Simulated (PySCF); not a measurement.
PySCF job for Si(H)(Cl)3 cation (Cl3HSi), SMILES Cl[SiH](Cl)Cl (connectivity only; charge and spin as stated), charge +1, multiplicity 2, PBE/def2-TZVPD. Geometry: PBE0-D3(BJ)/def2-SVP. The multiplicity is an assumed one; other spin states were not compared. The isomer is the one that the SMILES or the coordinates give; other isomers of the formula were not compared.

```python
import numpy as np
from pyscf import gto, scf, dft, lo
from pyscf.data import radii
from pyscf.prop.polarizability import uks as pol

mol = gto.M(
    atom='''
    Si   -0.00000000    0.00000000    0.19928680
    Cl   -1.71214797   -0.98850909   -0.09062102
    Cl   -0.00000000    1.97701818   -0.09062102
    Cl    1.71214797   -0.98850909   -0.09062102
    H    -0.00000000    0.00000000    1.83165686
    ''',
    basis='def2-TZVPD',
    charge=1,
    spin=1,
    max_memory=1600,
    verbose=4,
)
mf = dft.UKS(mol, xc='pbe').density_fit(auxbasis='def2-universal-jkfit')
mf.grids.level = 3
mf.conv_tol = 1e-10
mf.max_cycle = 100
mf.kernel()
fine, coarse = mf.grids, dft.Grids(mol).set(level=1).build(with_non0tab=True)
for _ in range(3):  # follow internal instabilities
    mf.grids = coarse
    mo, _, stable, _ = mf.stability(return_status=True, nroots=4)
    mf.grids = fine
    if stable:
        break
    mf.kernel(mf.make_rdm1(mo, mf.mo_occ))
mf.analyze()

# [left out here: the lines that compute and print the populations, bond orders and multipoles]
```

Log of the run:

```
[...]
spin_pop of  2 Cl 4f+0     -0.00001
spin_pop of  2 Cl 4f+1     -0.00001
spin_pop of  2 Cl 4f+2      0.00003
spin_pop of  2 Cl 4f+3      0.00000
spin_pop of  3 Cl 1s       -0.00000
spin_pop of  3 Cl 2s       -0.00000
spin_pop of  3 Cl 3s        0.00040
spin_pop of  3 Cl 4s       -0.00001
spin_pop of  3 Cl 5s        0.00004
spin_pop of  3 Cl 6s        0.00002
spin_pop of  3 Cl 2px       0.00000
spin_pop of  3 Cl 2py       0.00000
spin_pop of  3 Cl 2pz       0.00001
spin_pop of  3 Cl 3px       0.01477
spin_pop of  3 Cl 3py       0.00541
spin_pop of  3 Cl 3pz       0.17506
spin_pop of  3 Cl 4px       0.00015
spin_pop of  3 Cl 4py       0.00006
spin_pop of  3 Cl 4pz       0.00014
spin_pop of  3 Cl 5px       0.00004
spin_pop of  3 Cl 5py       0.00001
spin_pop of  3 Cl 5pz       0.00001
spin_pop of  3 Cl 6px       0.00001
spin_pop of  3 Cl 6py       0.00000
spin_pop of  3 Cl 6pz      -0.00001
spin_pop of  3 Cl 7px       0.00001
spin_pop of  3 Cl 7py       0.00000
spin_pop of  3 Cl 7pz       0.00001
spin_pop of  3 Cl 3dxy      0.00004
spin_pop of  3 Cl 3dyz     -0.00004
spin_pop of  3 Cl 3dz^2     0.00027
spin_pop of  3 Cl 3dxz     -0.00010
spin_pop of  3 Cl 3dx2-y2   -0.00001
spin_pop of  3 Cl 4dxy     -0.00001
spin_pop of  3 Cl 4dyz      0.00003
spin_pop of  3 Cl 4dz^2     0.00002
spin_pop of  3 Cl 4dxz      0.00012
spin_pop of  3 Cl 4dx2-y2   -0.00002
spin_pop of  3 Cl 5dxy      0.00005
spin_pop of  3 Cl 5dyz      0.00000
spin_pop of  3 Cl 5dz^2     0.00000
spin_pop of  3 Cl 5dxz      0.00003
spin_pop of  3 Cl 5dx2-y2    0.00001
spin_pop of  3 Cl 4f-3      0.00001
spin_pop of  3 Cl 4f-2      0.00003
spin_pop of  3 Cl 4f-1     -0.00001
spin_pop of  3 Cl 4f+0     -0.00001
spin_pop of  3 Cl 4f+1     -0.00000
spin_pop of  3 Cl 4f+2      0.00001
spin_pop of  3 Cl 4f+3      0.00000
spin_pop of  4 H 1s        0.41574
spin_pop of  4 H 2s        0.00130
spin_pop of  4 H 3s        0.00033
spin_pop of  4 H 2px      -0.00002
spin_pop of  4 H 2py      -0.00002
spin_pop of  4 H 2pz       0.00196
spin_pop of  4 H 3px       0.00001
spin_pop of  4 H 3py       0.00001
spin_pop of  4 H 3pz       0.00024
 ** Mulliken Spin Density (per atom)  **
spin density of  0 Si =     -0.00938
spin density of  1 Cl =      0.19661
spin density of  2 Cl =      0.19660
spin density of  3 Cl =      0.19661
spin density of  4 H =      0.41956
 ** Mulliken pop alpha/beta on meta-lowdin orthogonal AOs **
 ** Mulliken pop       alpha | beta **
pop of  0 Si 1s        0.99999 | 0.99999
pop of  0 Si 2s        0.99980 | 0.99979
pop of  0 Si 3s        0.48386 | 0.48618
pop of  0 Si 4s        0.00479 | 0.00446
pop of  0 Si 5s        0.00062 | 0.00045
pop of  0 Si 6s        0.00053 | 0.00045
pop of  0 Si 2px       0.99990 | 0.99990
pop of  0 Si 2py       0.99990 | 0.99990
pop of  0 Si 2pz       0.99990 | 0.99990
pop of  0 Si 3px       0.32132 | 0.32692
pop of  0 Si 3py       0.32132 | 0.32692
pop of  0 Si 3pz       0.36665 | 0.37260
pop of  0 Si 4px       0.00664 | 0.00677
pop of  0 Si 4py       0.00664 | 0.00677
pop of  0 Si 4pz       0.00707 | 0.00568
pop of  0 Si 5px       0.00107 | 0.00108
pop of  0 Si 5py       0.00107 | 0.00108
pop of  0 Si 5pz       0.00046 | 0.00026
pop of  0 Si 6px       0.00003 | 0.00003
pop of  0 Si 6py       0.00003 | 0.00003
pop of  0 Si 6pz       0.00001 | 0.00001
pop of  0 Si 3dxy      0.00776 | 0.00807
pop of  0 Si 3dyz      0.00671 | 0.00754
pop of  0 Si 3dz^2     0.00906 | 0.00123
pop of  0 Si 3dxz      0.00671 | 0.00754
pop of  0 Si 3dx2-y2    0.00776 | 0.00807
pop of  0 Si 4dxy      0.00310 | 0.00313
pop of  0 Si 4dyz      0.00156 | 0.00152
pop of  0 Si 4dz^2     0.00253 | 0.00023
pop of  0 Si 4dxz      0.00156 | 0.00152
pop of  0 Si 4dx2-y2    0.00310 | 0.00313
pop of  0 Si 5dxy      0.00088 | 0.00086
pop of  0 Si 5dyz      0.00026 | 0.00024
pop of  0 Si 5dz^2     0.00052 | 0.00023
pop of  0 Si 5dxz      0.00026 | 0.00024
pop of  0 Si 5dx2-y2    0.00088 | 0.00086
pop of  0 Si 4f-3      0.00156 | 0.00150
pop of  0 Si 4f-2      0.00022 | 0.00024
pop of  0 Si 4f-1      0.00046 | 0.00051
pop of  0 Si 4f+0      0.00090 | 0.00086
pop of  0 Si 4f+1      0.00046 | 0.00051
pop of  0 Si 4f+2      0.00022 | 0.00024
pop of  0 Si 4f+3      0.00117 | 0.00119
pop of  1 Cl 1s        0.99999 | 0.99999
pop of  1 Cl 2s        0.99981 | 0.99981
pop of  1 Cl 3s        0.92924 | 0.92884
pop of  1 Cl 4s        0.00136 | 0.00137
pop of  1 Cl 5s        0.00031 | 0.00028
pop of  1 Cl 6s        0.00010 | 0.00008
pop of  1 Cl 2px       0.99994 | 0.99994
pop of  1 Cl 2py       0.99995 | 0.99995
pop of  1 Cl 2pz       0.99995 | 0.99994
pop of  1 Cl 3px       0.79475 | 0.77998
pop of  1 Cl 3py       0.89372 | 0.88830
pop of  1 Cl 3pz       0.94835 | 0.77329
pop of  1 Cl 4px       0.00268 | 0.00253
pop of  1 Cl 4py       0.00218 | 0.00212
pop of  1 Cl 4pz       0.00207 | 0.00193
pop of  1 Cl 5px       0.00034 | 0.00030
pop of  1 Cl 5py       0.00024 | 0.00023
pop of  1 Cl 5pz       0.00024 | 0.00023
pop of  1 Cl 6px       0.00016 | 0.00015
pop of  1 Cl 6py       0.00013 | 0.00013
pop of  1 Cl 6pz       0.00010 | 0.00011
pop of  1 Cl 7px       0.00016 | 0.00014
pop of  1 Cl 7py       0.00008 | 0.00007
pop of  1 Cl 7pz       0.00004 | 0.00003
pop of  1 Cl 3dxy      0.00539 | 0.00535
pop of  1 Cl 3dyz      0.00093 | 0.00096
pop of  1 Cl 3dz^2     0.00220 | 0.00193
pop of  1 Cl 3dxz      0.00252 | 0.00262
pop of  1 Cl 3dx2-y2    0.00398 | 0.00399
pop of  1 Cl 4dxy      0.00049 | 0.00050
pop of  1 Cl 4dyz      0.00022 | 0.00018
pop of  1 Cl 4dz^2     0.00020 | 0.00018
pop of  1 Cl 4dxz      0.00051 | 0.00039
pop of  1 Cl 4dx2-y2    0.00066 | 0.00068
pop of  1 Cl 5dxy      0.00027 | 0.00022
pop of  1 Cl 5dyz      0.00007 | 0.00006
pop of  1 Cl 5dz^2     0.00007 | 0.00007
pop of  1 Cl 5dxz      0.00013 | 0.00010
pop of  1 Cl 5dx2-y2    0.00022 | 0.00020
pop of  1 Cl 4f-3      0.00040 | 0.00038
pop of  1 Cl 4f-2      0.00016 | 0.00014
pop of  1 Cl 4f-1      0.00006 | 0.00006
pop of  1 Cl 4f+0      0.00007 | 0.00008
pop of  1 Cl 4f+1      0.00016 | 0.00016
pop of  1 Cl 4f+2      0.00007 | 0.00006
pop of  1 Cl 4f+3      0.00025 | 0.00025
pop of  2 Cl 1s        0.99999 | 0.99999
pop of  2 Cl 2s        0.99981 | 0.99981
pop of  2 Cl 3s        0.92924 | 0.92884
pop of  2 Cl 4s        0.00136 | 0.00137
pop of  2 Cl 5s        0.00031 | 0.00028
pop of  2 Cl 6s        0.00010 | 0.00008
pop of  2 Cl 2px       0.99995 | 0.99995
pop of  2 Cl 2py       0.99993 | 0.99993
pop of  2 Cl 2pz       0.99995 | 0.99994
pop of  2 Cl 3px       0.94320 | 0.94247
pop of  2 Cl 3py       0.74527 | 0.72582
pop of  2 Cl 3pz       0.94835 | 0.77329
pop of  2 Cl 4px       0.00193 | 0.00191
pop of  2 Cl 4py       0.00292 | 0.00273
pop of  2 Cl 4pz       0.00207 | 0.00193
pop of  2 Cl 5px       0.00020 | 0.00020
pop of  2 Cl 5py       0.00039 | 0.00034
pop of  2 Cl 5pz       0.00024 | 0.00023
pop of  2 Cl 6px       0.00011 | 0.00012
pop of  2 Cl 6py       0.00017 | 0.00016
pop of  2 Cl 6pz       0.00010 | 0.00011
pop of  2 Cl 7px       0.00003 | 0.00003
pop of  2 Cl 7py       0.00020 | 0.00018
pop of  2 Cl 7pz       0.00004 | 0.00003
pop of  2 Cl 3dxy      0.00328 | 0.00331
pop of  2 Cl 3dyz      0.00331 | 0.00344
pop of  2 Cl 3dz^2     0.00220 | 0.00193
pop of  2 Cl 3dxz      0.00013 | 0.00014
pop of  2 Cl 3dx2-y2    0.00610 | 0.00604
pop of  2 Cl 4dxy      0.00074 | 0.00077
pop of  2 Cl 4dyz      0.00066 | 0.00049
pop of  2 Cl 4dz^2     0.00020 | 0.00018
pop of  2 Cl 4dxz      0.00007 | 0.00008
pop of  2 Cl 4dx2-y2    0.00041 | 0.00041
pop of  2 Cl 5dxy      0.00019 | 0.00019
pop of  2 Cl 5dyz      0.00016 | 0.00012
pop of  2 Cl 5dz^2     0.00007 | 0.00007
pop of  2 Cl 5dxz      0.00004 | 0.00004
pop of  2 Cl 5dx2-y2    0.00029 | 0.00023
pop of  2 Cl 4f-3      0.00040 | 0.00038
pop of  2 Cl 4f-2      0.00003 | 0.00002
pop of  2 Cl 4f-1      0.00021 | 0.00021
pop of  2 Cl 4f+0      0.00007 | 0.00008
pop of  2 Cl 4f+1      0.00000 | 0.00001
pop of  2 Cl 4f+2      0.00020 | 0.00017
pop of  2 Cl 4f+3      0.00025 | 0.00025
pop of  3 Cl 1s        0.99999 | 0.99999
pop of  3 Cl 2s        0.99981 | 0.99981
pop of  3 Cl 3s        0.92924 | 0.92884
pop of  3 Cl 4s        0.00136 | 0.00137
pop of  3 Cl 5s        0.00031 | 0.00028
pop of  3 Cl 6s        0.00010 | 0.00008
pop of  3 Cl 2px       0.99994 | 0.99994
pop of  3 Cl 2py       0.99995 | 0.99995
pop of  3 Cl 2pz       0.99995 | 0.99994
pop of  3 Cl 3px       0.79475 | 0.77998
pop of  3 Cl 3py       0.89372 | 0.88830
pop of  3 Cl 3pz       0.94835 | 0.77329
pop of  3 Cl 4px       0.00268 | 0.00253
pop of  3 Cl 4py       0.00218 | 0.00212
pop of  3 Cl 4pz       0.00207 | 0.00193
pop of  3 Cl 5px       0.00034 | 0.00030
pop of  3 Cl 5py       0.00024 | 0.00023
pop of  3 Cl 5pz       0.00024 | 0.00023
pop of  3 Cl 6px       0.00016 | 0.00015
pop of  3 Cl 6py       0.00013 | 0.00013
pop of  3 Cl 6pz       0.00010 | 0.00011
pop of  3 Cl 7px       0.00016 | 0.00014
pop of  3 Cl 7py       0.00008 | 0.00007
pop of  3 Cl 7pz       0.00004 | 0.00003
pop of  3 Cl 3dxy      0.00539 | 0.00535
pop of  3 Cl 3dyz      0.00093 | 0.00096
pop of  3 Cl 3dz^2     0.00220 | 0.00193
pop of  3 Cl 3dxz      0.00252 | 0.00262
pop of  3 Cl 3dx2-y2    0.00398 | 0.00399
pop of  3 Cl 4dxy      0.00049 | 0.00050
pop of  3 Cl 4dyz      0.00022 | 0.00018
pop of  3 Cl 4dz^2     0.00020 | 0.00018
pop of  3 Cl 4dxz      0.00051 | 0.00039
pop of  3 Cl 4dx2-y2    0.00066 | 0.00068
pop of  3 Cl 5dxy      0.00027 | 0.00022
pop of  3 Cl 5dyz      0.00007 | 0.00006
pop of  3 Cl 5dz^2     0.00007 | 0.00007
pop of  3 Cl 5dxz      0.00013 | 0.00010
pop of  3 Cl 5dx2-y2    0.00022 | 0.00020
pop of  3 Cl 4f-3      0.00040 | 0.00038
pop of  3 Cl 4f-2      0.00016 | 0.00014
pop of  3 Cl 4f-1      0.00006 | 0.00006
pop of  3 Cl 4f+0      0.00007 | 0.00008
pop of  3 Cl 4f+1      0.00016 | 0.00016
pop of  3 Cl 4f+2      0.00007 | 0.00006
pop of  3 Cl 4f+3      0.00025 | 0.00025
pop of  4 H 1s        0.62590 | 0.21015
pop of  4 H 2s        0.00383 | 0.00253
pop of  4 H 3s        0.00069 | 0.00036
pop of  4 H 2px       0.00059 | 0.00062
pop of  4 H 2py       0.00059 | 0.00062
pop of  4 H 2pz       0.00286 | 0.00090
pop of  4 H 3px       0.00066 | 0.00065
pop of  4 H 3py       0.00066 | 0.00065
pop of  4 H 3pz       0.00028 | 0.00004
In total            33.00000 | 32.00000
 [note: PySCF takes these on meta-Lowdin orbitals]
 ** Mulliken atomic charges   ( Nelec_alpha | Nelec_beta ) **
charge of  0Si =      0.83207  (     6.57928      6.58865 )
charge of  1Cl =      0.00684  (     8.59489      8.39828 )
charge of  2Cl =      0.00683  (     8.59488      8.39828 )
charge of  3Cl =      0.00684  (     8.59489      8.39828 )
charge of  4H =      0.14742  (     0.63607      0.21651 )

WARN: System has nonzero charge 1; the dipole moment is origin-dependent.
Location of origin: [0. 0. 0.]

Dipole moment(X, Y, Z, Debye):  0.00000, -0.00000,  0.99002
Mulliken charges [0.7613 0.0194 0.0194 0.0194 0.1806] spin [0.0576 0.1969 0.1969 0.1969 0.3517]
lowdin charges [-0.6559  0.5071  0.5071  0.5071  0.1346] spin [0.1616 0.1835 0.1835 0.1835 0.2879]
meta_lowdin charges [0.8321 0.0068 0.0068 0.0068 0.1474] spin [-0.0094  0.1966  0.1966  0.1966  0.4196]
bond order Si1-Cl2: Mayer 1.219, Wiberg (Lowdin) 2.152
bond order Si1-Cl3: Mayer 1.219, Wiberg (Lowdin) 2.152
bond order Cl2-Cl3: Mayer 0.113, Wiberg (Lowdin) 0.323
bond order Si1-Cl4: Mayer 1.219, Wiberg (Lowdin) 2.152
bond order Cl2-Cl4: Mayer 0.113, Wiberg (Lowdin) 0.323
bond order Cl3-Cl4: Mayer 0.113, Wiberg (Lowdin) 0.323
bond order Si1-H5: Mayer 0.626, Wiberg (Lowdin) 0.587
bond order Cl2-H5: Mayer 0.095, Wiberg (Lowdin) 0.188
bond order Cl3-H5: Mayer 0.095, Wiberg (Lowdin) 0.188
bond order Cl4-H5: Mayer 0.095, Wiberg (Lowdin) 0.188
dipole / D [ 0.   -0.    0.99] traceless quadrupole (Buckingham) / D A [[ 1.8153 -0.     -0.    ]
 [-0.      1.8153  0.    ]
 [-0.      0.     -3.6305]]
ESP charges [-0.0152  0.2734  0.2744  0.2734  0.1939]
Isotropic polarizability 75.6706894191
Polarizability anisotropy 34.0061322715
```

The run converged.

Cost: about 4 core-minutes (a rough figure).
